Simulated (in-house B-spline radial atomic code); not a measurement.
# No VII (No6+): [Kr] 4d10 4f14 5s2 (5p1/2)2 (5p3/2)3 5d10 5f12 6s1 6p6 (with a hole in an inner shell)

Level of theory: Dirac-Hartree-Fock, average of the jj configuration, Fermi nucleus of rms radius 5.89892 fm; calculated with a B-spline radial code for spherical atoms.

Z_r = [3n² - l(l+1)]/(2<r>); Z_e = n√(-2ε); the last column is Slater's effective charge. Values are occupation-weighted means over j. An effective charge above Z reflects the relativistic contraction of the inner shells.

| shell | electrons | ε (eV) | <r> (bohr) | Z_r | Z_e | Slater |
| --- | --- | --- | --- | --- | --- | --- |
| 1s | 2 | -150490 | 0.01162 | 129.09 | 105.17 | 101.70 |
| 2s | 2 | -29565 | 0.04783 | 125.45 | 93.23 | 97.85 |
| 2p | 6 | -24272 | 0.04587 | 108.99 | 84.47 | 97.85 |
| 3s | 2 | -7864.3 | 0.1252 | 107.79 | 72.13 | 90.75 |
| 3p | 6 | -6388.3 | 0.1308 | 95.59 | 65.01 | 90.75 |
| 3d | 10 | -5016 | 0.1217 | 86.27 | 57.60 | 80.85 |
| 4s | 2 | -2236.5 | 0.2699 | 88.91 | 51.28 | 74.25 |
| 4p | 6 | -1742.4 | 0.2923 | 78.68 | 45.27 | 74.25 |
| 4d | 10 | -1228.5 | 0.3048 | 68.90 | 38.01 | 62.85 |
| 4f | 14 | -757.21 | 0.2943 | 61.16 | 29.84 | 51.45 |
| 5s | 2 | -603.62 | 0.5488 | 68.33 | 33.30 | 44.70 |
| 5p | 5 | -449.6 | 0.6119 | 59.65 | 28.74 | 44.70 |
| 5d | 10 | -260.49 | 0.7118 | 48.47 | 21.88 | 31.85 |
| 6s | 1 | -159.87 | 1.162 | 46.48 | 20.57 | 15.25 |
| 6p | 6 | -110.35 | 1.382 | 38.34 | 17.09 | 15.25 |
| 5f | 12 | -102.19 | 0.9165 | 34.37 | 13.70 | 21.15 |

The least bound orbital is 5f7/2 at -100.7 eV, while the most diffuse is 6p3/2 (<r> = 1.448 bohr against 0.9259 bohr): energy order and size order differ. The part-filled 5p shell lies below the filled 6p shell in orbital energy.

For the 1s electron the small component carries 16.3 % of the norm, the zero-frequency Breit interaction raises the level by 738.9 eV, self-energy by 541.3 eV, and vacuum polarisation lowers it by 159.3 eV.

Run time: the run behind this needed 2.7 s of wall time on one thread (processor not recorded).
